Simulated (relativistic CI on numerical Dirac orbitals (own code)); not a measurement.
Level scheme of Ts XLV

Method of calculation: Dirac-Coulomb-Breit CI, KLI orbitals optimised for each configuration, model QED (radiative potential, 1s self-energy scaled to tabulated hydrogen-like ionisation energies up to Z = 110 and extrapolated), unscaled Slater integrals (own radial code, finite nucleus).

Configuration list (outside the closed core [Kr] 4d10 4f14): 5s2.5p6.5d5, 5s2.5p6.5d4.5f, 5s2.5p5.5d6, 5s2.5p6.5d4.5g, 5s2.5p6.5d4.6s, 5s2.5p5.5d5.5f, 5s.5p6.5d6, 5s2.5p6.5d3.5f.6s, 5s2.5p6.5d4.6p, 5s2.5p5.5d5.5g, 5s.5p6.5d5.5f, 5s2.5p6.5d3.6s.6p, 5s2.5p6.5d4.7s, 5s2.5p6.5d3.6s2, 5s2.5p6.5d2.5f.6s2, 5s2.5p6.5d2.5g.6s2, 5s2.5p5.5d3.5f.6s2, 5p6.5d7, 5p5.5d8, 5p5.5d7.5f. Double excitations out of closed p, d and f shells are left out; levels of such configurations are missing from the list, as are those of other unlisted configurations, and high levels can miss mixing partners. These lack a partner that the ground configuration has and come out too high: 5s2.5p5.5d5.5g.

The lowest level is 5s2.5p6.5d5 2D_5/2, with 27 % of that term; Hund's rules for 5s2.5p6.5d5 give 6S with J = 5/2, of which the calculation keeps J, while another term leads.

```csv
No.,Configuration,Term,J,E (cm⁻¹),%,Landé g,Lifetime (s),jj configuration (%)
1,5s2.5p6.5d5,2D,5/2,0,27,1.232,,5d5/2 (99)
2,5s2.5p6.5d5,6S,5/2,373117,30,1.324,6.60e-07,5d3/2^3 5d5/2^2 (98)
3,5s2.5p6.5d5,4G,7/2,406727,29,1.175,1.47e-06,5d3/2^3 5d5/2^2 (99)
4,5s2.5p6.5d5,2H,11/2,412822,47,1.094,,5d3/2^3 5d5/2^2 (99)
5,5s2.5p6.5d5,4D,3/2,413480,38,1.122,7.29e-07,5d3/2^3 5d5/2^2 (99)
6,5s2.5p6.5d5,2G,9/2,428260,37,1.131,3.56e-04,5d3/2^3 5d5/2^2 (99)
7,5s2.5p6.5d5,2D,5/2,441316,40,1.123,3.61e-05,5d3/2^3 5d5/2^2 (98)
8,5s2.5p6.5d5,2F,7/2,452095,40,1.058,4.23e-05,5d3/2^3 5d5/2^2 (99)
9,5s2.5p6.5d5,2S,1/2,455492,37,1.705,1.06e-04,5d3/2^3 5d5/2^2 (97)
10,5s2.5p6.5d5,2D,3/2,513852,66,0.808,8.95e-06,5d3/2^3 5d5/2^2 (98)
11,5s2.5p6.5d5,6S,5/2,777070,39,1.350,3.55e-07,5d3/2^2 5d5/2^3 (98)
12,5s2.5p6.5d5,4D,7/2,804149,52,1.212,6.02e-07,5d3/2^2 5d5/2^3 (99)
13,5s2.5p6.5d5,4G,11/2,807078,51,1.098,9.02e-07,5d3/2^2 5d5/2^3 (99)
14,5s2.5p6.5d5,4G,9/2,812386,65,1.146,8.99e-07,5d3/2^2 5d5/2^3 (99)
15,5s2.5p6.5d5,2I,13/2,824628,99,1.072,4.55e-06,5d3/2^2 5d5/2^3 (99)
16,5s2.5p6.5d5,4D,1/2,825913,79,0.414,4.79e-07,5d3/2^2 5d5/2^3 (99)
17,5s2.5p6.5d5,2F,5/2,834602,42,1.018,6.56e-07,5d3/2^2 5d5/2^3 (99)
18,5s2.5p6.5d5,4P,3/2,835995,54,1.161,3.77e-07,5d3/2^2 5d5/2^3 (99)
19,5s2.5p6.5d5,2H,9/2,854660,51,1.109,5.98e-07,5d3/2^2 5d5/2^3 (99)
20,5s2.5p6.5d5,2G,7/2,858685,60,0.988,1.85e-06,5d3/2^2 5d5/2^3 (99)
21,5s2.5p6.5d5,2D,3/2,863893,81,0.871,1.40e-06,5d3/2^2 5d5/2^3 (97)
22,5s2.5p6.5d5,4F,5/2,866241,66,1.056,5.44e-07,5d3/2^2 5d5/2^3 (99)
23,5s2.5p6.5d5,4P,1/2,886371,51,1.742,7.91e-07,5d3/2^2 5d5/2^3 (96)
24,5s2.5p6.5d5,2G,7/2,888356,49,1.031,1.13e-06,5d3/2^2 5d5/2^3 (99)
25,5s2.5p6.5d5,2G,9/2,911609,81,1.103,2.13e-06,5d3/2^2 5d5/2^3 (99)
26,5s2.5p6.5d5,2P,3/2,952972,74,1.182,2.00e-06,5d3/2^2 5d5/2^3 (99)
27,5s2.5p6.5d5,2D,5/2,970375,82,1.181,1.27e-06,5d3/2^2 5d5/2^3 (98)
28,5s2.5p6.5d5,4P,5/2,1219700,33,1.270,2.47e-07,5d3/2 5d5/2^4 (98)
29,5s2.5p6.5d5,2F,7/2,1248632,28,1.185,3.54e-07,5d3/2 5d5/2^4 (99)
30,5s2.5p6.5d5,2H,11/2,1255033,53,1.080,4.65e-07,5d3/2 5d5/2^4 (99)
31,5s2.5p6.5d5,4D,3/2,1257243,33,1.040,2.87e-07,5d3/2 5d5/2^4 (99)
32,5s2.5p6.5d5,2G,9/2,1272703,47,1.122,4.97e-07,5d3/2 5d5/2^4 (99)
33,5s2.5p6.5d5,2D,5/2,1287494,54,1.113,4.60e-07,5d3/2 5d5/2^4 (98)
34,5s2.5p6.5d5,2G,7/2,1296024,47,1.030,4.91e-07,5d3/2 5d5/2^4 (99)
35,5s2.5p6.5d5,2S,1/2,1311897,39,1.456,4.87e-07,5d3/2 5d5/2^4 (97)
36,5s2.5p6.5d5,2D,3/2,1367965,73,0.845,4.05e-07,5d3/2 5d5/2^4 (98)
37,5s2.5p6.5d5,2D,5/2,1688464,34,1.172,2.21e-07,5d5/2^5 (99)
38,5s2.5p6.5d4.5f,4G°,5/2,1837550,28,0.853,4.80e-10,5d3/2^4 5f5/2 (95)
39,5s2.5p5.5d6,4G°,11/2,1889057,43,1.264,5.39e-11,5p3/2^3 5d5/2^2 (97)
40,5s2.5p5.5d6,4D°,7/2,1902976,28,1.248,3.92e-11,5p3/2^3 5d5/2^2 (79)
41,5s2.5p5.5d6,2D°,5/2,1910744,31,1.245,5.07e-11,5p3/2^3 5d5/2^2 (97)
42,5s2.5p5.5d6,4F°,9/2,1925440,39,1.245,4.82e-11,5p3/2^3 5d5/2^2 (97)
43,5s2.5p5.5d6,2P°,1/2,1954176,42,1.111,4.99e-11,5p3/2^3 5d5/2^2 (97)
44,5s2.5p5.5d6,4D°,7/2,1984431,31,1.231,5.04e-11,5p3/2^3 5d5/2^2 (80)
45,5s2.5p5.5d6,2P°,3/2,2018391,34,1.378,9.55e-12,5p3/2^3 5d5/2^2 (93)
46,5s2.5p5.5d6,2D°,5/2,2025779,20,1.166,1.49e-12,5p3/2^3 5d5/2^2 (71)
47,5s2.5p5.5d6,2P°,3/2,2027709,23,1.339,2.27e-12,5p3/2^3 5d5/2^2 (83)
48,5s2.5p6.5d4.5f,4F°,7/2,2039296,14,1.134,1.49e-12,5d3/2^4 5f7/2 (53)
49,5s2.5p6.5d4.5f,6H°,5/2,2216678,24,0.928,5.36e-11,5d3/2^3 5d5/2 5f5/2 (94)
50,5s2.5p6.5d4.5f,6H°,7/2,2227832,25,0.953,1.29e-10,5d3/2^3 5d5/2 5f5/2 (95)
51,5s2.5p6.5d4.5f,4F°,3/2,2228264,38,0.606,2.65e-10,5d3/2^3 5d5/2 5f5/2 (96)
52,5s2.5p6.5d4.5f,2I°,11/2,2236166,27,0.957,2.75e-10,5d3/2^3 5d5/2 5f5/2 (96)
53,5s2.5p6.5d4.5f,4I°,9/2,2245659,24,0.938,2.39e-10,5d3/2^3 5d5/2 5f5/2 (95)
54,5s2.5p6.5d4.5f,2G°,7/2,2259796,22,1.012,1.18e-10,5d3/2^3 5d5/2 5f5/2 (95)
55,5s2.5p6.5d4.5f,2F°,5/2,2263177,28,0.972,3.05e-10,5d3/2^3 5d5/2 5f5/2 (97)
56,5s2.5p6.5d4.5f,2H°,9/2,2264598,25,1.045,6.26e-10,5d3/2^3 5d5/2 5f5/2 (93)
57,5s2.5p6.5d4.5f,2K°,13/2,2267656,28,0.988,3.11e-09,5d3/2^3 5d5/2 5f5/2 (96)
58,5s2.5p6.5d4.5f,2D°,3/2,2272700,22,1.107,1.10e-10,5d3/2^3 5d5/2 5f5/2 (92)
59,5s2.5p5.5d6,6F°,9/2,2279634,38,1.333,5.03e-11,5p3/2^3 5d3/2^3 5d5/2^3 (91)
60,5s2.5p5.5d6,6F°,11/2,2281867,45,1.244,5.20e-11,5p3/2^3 5d3/2^3 5d5/2^3 (95)
61,5s2.5p6.5d4.5f,4P°,1/2,2284379,29,1.628,4.20e-10,5d3/2^3 5d5/2 5f5/2 (95)
62,5s2.5p5.5d6,6P°,7/2,2289393,14,1.306,4.22e-11,5p3/2^3 5d3/2^3 5d5/2^3 (76)
63,5s2.5p6.5d4.5f,4H°,7/2,2294921,22,0.987,9.52e-11,5d3/2^3 5d5/2 5f5/2 (86)
64,5s2.5p5.5d6,4H°,13/2,2296002,63,1.173,5.70e-11,5p3/2^3 5d3/2^3 5d5/2^3 (95)
65,5s2.5p5.5d6,4F°,5/2,2296447,17,1.244,4.38e-11,5p3/2^3 5d3/2^3 5d5/2^3 (83)
66,5s2.5p5.5d6,2D°,3/2,2301325,20,1.184,3.67e-11,5p3/2^3 5d3/2^3 5d5/2^3 (89)
67,5s2.5p5.5d6,6D°,9/2,2303025,15,1.183,6.43e-11,5p3/2^3 5d3/2^3 5d5/2^3 (65)
68,5s2.5p6.5d4.5f,2H°,9/2,2309804,18,1.073,4.29e-11,5d3/2^3 5d5/2 5f5/2 (72)
69,5s2.5p6.5d4.5f,2F°,5/2,2310862,20,0.986,1.02e-10,5d3/2^3 5d5/2 5f5/2 (77)
70,5s2.5p5.5d6,4P°,5/2,2315316,13,1.099,2.82e-11,5p3/2^3 5d3/2^3 5d5/2^3 (55)
```

Energies count from the lowest computed level; ° marks odd parity; lifetimes are radiative, by E1, M1, E2, M2, E3 decay to levels of this space only; some are left blank where a channel outside the calculation adds to the decay or the decay crosses a small, uncertain gap. Filled j subshells are mostly left out of the jj labels.

The mean weight of the leading LS term, summed over parents, in these 70 levels is 40 %, and that of the leading jj configuration (from the same eigenvectors) 93 %, so jj coupling describes them better and the LS labels are nominal.

At this charge energies of transitions that change n are usually good to better than 1 %, and those within a shell (Δn = 0) to a few per cent.

LS names give the leading component of a level, which can be under half, so a name can repeat, a term be missing and a line seem to break the LS rules.

Cost: the calculation behind this took 30 s on one thread of Arm Neoverse N1. The host was shared with other jobs.
